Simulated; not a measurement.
**Two structures, one formula**

The two ends of one reaction step of CH₇AlO₃, singlet (PBE0-D4/def2-TZVP).

A:

```csv
atom,x (Å),y (Å),z (Å)
Al1,0.3100,-0.0584,0.3402
O2,0.1336,1.5965,-0.7743
O3,0.6554,0.4086,1.9494
O4,1.6377,-0.4001,-0.7372
H5,-0.6886,1.6860,-1.2666
C6,-1.4101,-0.9497,0.0946
H7,0.8424,1.3649,-1.4001
H8,1.4814,0.8174,2.1985
H9,2.3379,-1.0258,-0.5727
H10,-2.2316,-0.3907,0.5544
H11,-1.4054,-1.9351,0.5715
H12,-1.6627,-1.1138,-0.9580
```

B:

```csv
atom,x (Å),y (Å),z (Å)
Al1,1.0597,0.6240,0.0503
O2,0.6091,1.8491,-1.0217
O3,0.7830,0.9202,1.6907
O4,1.8874,-0.7230,-0.5638
H5,-1.5732,0.3807,-0.3992
C6,-1.6779,-0.6665,-0.1065
H7,0.8046,1.7859,-1.9548
H8,1.0109,0.3153,2.3921
H9,2.2587,-1.4236,-0.0327
H10,-1.8739,-0.7274,0.9626
H11,-0.7786,-1.2382,-0.3537
H12,-2.5100,-1.0966,-0.6635
```

Basis: def2-TZVPP; cores frozen in the correlated methods. B3LYP uses VWN-RPA correlation.

Task: Which structure is lower at CCSD(T), and by how much? (An estimate is asked for; the value comes from the calculation.)

Result: Computed: B, by 13.84 kcal/mol (electronic energy, against the other). By their contacts, A is CH₇AlO₃ ([CH3][Al]([OH])([OH])[OH2]) and B is a complex of AlH₃O₃ ([OH][Al]([OH])[OH]) + CH₄.

All methods give the same order:

```tsv
method	E(B) − E(A) (kcal/mol)
SPW92	-8.17
PBE-D4	-12.98
BLYP-D4	-16.33
r2SCAN-D4	-13.82
B97M-V	-14.37
PBE0-D4	-12.43
B3LYP-D4	-15.50
r2SCAN0-D4	-13.19
BHLYP-D4	-15.08
CAM-B3LYP-D4	-14.50
wB97X-V	-13.69
wB97M-V	-13.13
B2PLYP	-15.36
PBE-QIDH	-12.75
RPA on PBE	-14.26
HF	-17.87
MP2	-14.40
CCSD	-14.36
CCSD(T)	-13.84
```

The T1 diagnostic stays at or below 0.012.

Labels in which every atom is bracketed show which atoms are joined, not bond orders.

For scale, one of the runs: CCSD(T)/def2-TZVPP, 264 basis functions, launched by `dft run in.yaml --threads 8 --pin off --events-out ev --progress --plain --max-ram 19148MiB`. The run took 51 s on 8 CPU threads of an Intel Xeon (shared host), with 6.7 GiB of host memory at its peak.
